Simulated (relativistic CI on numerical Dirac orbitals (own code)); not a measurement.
# Hyperfine structure of Ac33+, mass number 227

Calculated at this level of theory: Dirac-Coulomb-Breit CI, KLI orbitals optimised for each configuration, a model potential for QED, unscaled Slater integrals (own radial code, finite nucleus).

Configurations in the expansion (outside the closed core [Ar] 3d10): 4s²4p⁶4d¹⁰4f¹⁰, 4s²4p⁶4d¹⁰4f⁹5s, 4s²4p⁶4d⁹4f¹¹, 4s²4p⁶4d¹⁰4f⁸5s², 4s²4p⁶4d⁸4f¹², 4s²4p⁵4d¹⁰4f¹¹, 4s4p⁶4d¹⁰4f¹¹, 4s²4p⁴4d¹⁰4f¹², 4s²4p⁶4d¹⁰4f⁹6s, 4p⁶4d¹⁰4f¹², 4s4p⁶4d⁹4f¹², 4s4p⁵4d¹⁰4f¹². Levels of other configurations are missing.

Nuclear spin I = 3/2, μ = 1.1 μN, Q = 1.74 b (tables of Stone and Pyykkö). The electronic factors are computed for point nuclear moments, without core polarisation or the Bohr-Weisskopf and QED corrections.

```tsv
Level	E (eV)	A (MHz)	B (MHz)
4s²4p⁶4d¹⁰4f¹⁰ ⁵I8	0.0000	3436	4020
4s²4p⁶4d¹⁰4f¹⁰ ⁵I7	8.4046	3787	5250
4s²4p⁶4d¹⁰4f¹⁰ ⁵G6	13.9713	3234	-639
4s²4p⁶4d¹⁰4f¹⁰ ⁵F3	14.6873	2885	-2670
4s²4p⁶4d¹⁰4f¹⁰ ³D1	14.8554	9113	-2370
```

Levels with J = 0, under 50 % of one LS term, or S terms without an open s electron are left out. Small factors come from cancelling terms and can be off by tens of per cent or more.

At this charge energies of transitions that change n are usually good to better than 1 %, and those within a shell (Δn = 0) to a few per cent. Terms inside the open d or f shell come out 10 to 20 % too wide with unscaled integrals.

(1) Give the hyperfine levels of 4s²4p⁶4d¹⁰4f¹⁰ ⁵I8 relative to its centre of gravity.

Results:

(1) With K = F(F + 1) − I(I + 1) − J(J + 1), E = AK/2 + B[¾K(K + 1) − I(I + 1)J(J + 1)]/[2I(2I − 1)J(2J − 1)]: F = 13/2: -44950, F = 15/2: -21570, F = 17/2: 7207, F = 19/2: 42230 MHz.

LS names give the leading component of a level, which can be under half, so a name can repeat, a term be missing and a line seem to break the LS rules.

Cost: the run behind this needed 1.7 s of wall time on one thread (processor not recorded).
